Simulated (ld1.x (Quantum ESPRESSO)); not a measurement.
Cutoff test, plutonium (Pu), TM

- Element: Pu
- Generator: ld1.x (Quantum ESPRESSO) 7.5
- Type: norm-conserving Troullier–Martins (Kleinman–Bylander form)
- Functional: PBE
- Relativity: scalar-relativistic
- Frozen core: [Xe] 4f14 5d10
- Valence charge: 16
- Reference configuration: 5f5 6s2 6p6 6d1 7s2 7p0
- Partial waves: 6s (bound): rc 1.80 bohr; 6p (bound): rc 1.90 bohr; 6d (bound): rc 2.30 bohr; 5f (bound): rc 1.65 bohr
- Local potential: all-electron potential smoothed inside 1.90 bohr (lloc = -2)
- Core correction: none

Occupied shells without a wave of their own: 7s. They enter only through the test configuration that unscreens the potential.

The pseudo-atom Hamiltonian at the reference potential is diagonalised in spherical Bessel functions j_l(qr) that vanish at 20 bohr, with q² up to the cutoff. All-electron valence levels (Ry): 6s -3.8223, 7s -0.3216, 6p -1.8143, 7p -0.0828, 6d -0.1607, 5f -0.3787.

Q: How do the lowest levels (Ry) of each channel move with the cutoff, and are there ghosts?

A:

```json
{"cutoff (Ry)": "8", "s #1": "-3.3669", "s #2": "-0.2443", "p #1": "-1.7288", "p #2": "-0.0782", "p #3": "0.0515", "d #1": "-0.1540", "f #1": "0.0949", "f #2": "0.2031", "Σ f·Δε (mRy)": "3931.7"}
{"cutoff (Ry)": "12", "s #1": "-3.6258", "s #2": "-0.2781", "p #1": "-1.7358", "p #2": "-0.0790", "p #3": "0.0512", "d #1": "-0.1599", "f #1": "0.0949", "f #2": "0.2027", "Σ f·Δε (mRy)": "3298.3"}
{"cutoff (Ry)": "18", "s #1": "-3.7813", "s #2": "-0.3034", "p #1": "-1.7816", "p #2": "-0.0812", "p #3": "0.0505", "d #1": "-0.1602", "f #1": "0.0948", "f #2": "0.2023", "Σ f·Δε (mRy)": "2661.4"}
{"cutoff (Ry)": "25", "s #1": "-3.7968", "s #2": "-0.3068", "p #1": "-1.8089", "p #2": "-0.0830", "p #3": "0.0499", "d #1": "-0.1606", "f #1": "0.0948", "f #2": "0.2017", "Σ f·Δε (mRy)": "2459.8"}
{"cutoff (Ry)": "35", "s #1": "-3.8054", "s #2": "-0.3080", "p #1": "-1.8112", "p #2": "-0.0832", "p #3": "0.0498", "d #1": "-0.1606", "f #1": "0.0946", "f #2": "0.1994", "Σ f·Δε (mRy)": "2425.1"}
{"cutoff (Ry)": "50", "s #1": "-3.8208", "s #2": "-0.3106", "p #1": "-1.8137", "p #2": "-0.0833", "p #3": "0.0498", "d #1": "-0.1607", "f #1": "0.0279", "f #2": "0.0968", "Σ f·Δε (mRy)": "2041.0"}
{"cutoff (Ry)": "60", "s #1": "-3.8211", "s #2": "-0.3106", "p #1": "-1.8142", "p #2": "-0.0833", "p #3": "0.0497", "d #1": "-0.1607", "f #1": "-0.1826", "f #2": "0.0954", "Σ f·Δε (mRy)": "984.5"}
{"cutoff (Ry)": "80", "s #1": "-3.8219", "s #2": "-0.3108", "p #1": "-1.8143", "p #2": "-0.0834", "p #3": "0.0497", "d #1": "-0.1607", "f #1": "-0.3577", "f #2": "0.0952", "Σ f·Δε (mRy)": "106.4"}
{"cutoff (Ry)": "100", "s #1": "-3.8223", "s #2": "-0.3109", "p #1": "-1.8143", "p #2": "-0.0834", "p #3": "0.0497", "d #1": "-0.1607", "f #1": "-0.3776", "f #2": "0.0952", "Σ f·Δε (mRy)": "5.8"}
{"cutoff (Ry)": "120", "s #1": "-3.8223", "s #2": "-0.3109", "p #1": "-1.8143", "p #2": "-0.0834", "p #3": "0.0497", "d #1": "-0.1607", "f #1": "-0.3786", "f #2": "0.0952", "Σ f·Δε (mRy)": "0.7"}
{"cutoff (Ry)": "160", "s #1": "-3.8223", "s #2": "-0.3109", "p #1": "-1.8144", "p #2": "-0.0834", "p #3": "0.0497", "d #1": "-0.1607", "f #1": "-0.3787", "f #2": "0.0952", "Σ f·Δε (mRy)": "0.3"}
{"cutoff (Ry)": "400", "s #1": "-3.8223", "s #2": "-0.3109", "p #1": "-1.8144", "p #2": "-0.0834", "p #3": "0.0497", "d #1": "-0.1607", "f #1": "-0.3787", "f #2": "0.0952", "Σ f·Δε (mRy)": "0.0"}
```

Result: no extra level below or beside the all-electron valence levels (s, p, d, f tested); 10 mRy is reached at 100 Ry and 1 mRy at 120 Ry.

Its largest configuration-test error is +627 meV.

The run behind this took 2.4 s on one thread (processor not recorded).
